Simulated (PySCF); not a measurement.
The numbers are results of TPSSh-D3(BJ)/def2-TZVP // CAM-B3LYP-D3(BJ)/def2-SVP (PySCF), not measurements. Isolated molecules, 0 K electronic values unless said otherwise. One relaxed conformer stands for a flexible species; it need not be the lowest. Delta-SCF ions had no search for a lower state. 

Reference species (SMILES): `[N](C)(C)[InH][N](C)C` (C–N–In–N torsion -170°, N–In–N–C torsion 9°) (neutral, multiplicity 1).

```json
{
  "vertical ionisation energy (Delta-SCF)": "6.93 eV",
  "LUMO": "-0.91 eV"
}
```

Changed species: `[InH3]` (3 of 3 N(CH3)2 replaced by H; the reference has 1 of 3 N(CH3)2 replaced by H).

Problem. Give the shifts of the vertical ionisation energy (Delta-SCF) and LUMO.

Solution. the vertical ionisation energy (Delta-SCF) rises by 3.53 eV, to 10.46 eV; the LUMO decreases by 1.26 eV, to -2.17 eV.
